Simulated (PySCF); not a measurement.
**Correlation energy of At⁺ (astatine, charge +1)**

[Xe] 4f14 5d10 6s2 6p4, high-spin 3P determinant. Calculation: PySCF 2.14, in aug-cc-pVTZ-PP with one added diffuse shell each of d, f type with ECP60MDF (6s5p5d3f, 67 functions); scalar relativity through the core potential. Frozen: 5s2 5p6 5d10; 6 electrons correlated.

MP2 pair energies summed by pair of shells (mhartree):

```csv
pair,energy,share (%)
6p-6p,-35.76,47.6
6s-6p,-33.64,44.8
6s-6s,-5.75,7.7
```

Total MP2 correlation energy: -75.14 mhartree.

Same-spin part -17.18 and opposite-spin part -57.96 mhartree; SCS-MP2 scales them by 1/3 and 6/5 to -75.28 mhartree.

Spin-orbit coupling is strong in this species, so the high-spin LS determinant is a model state.
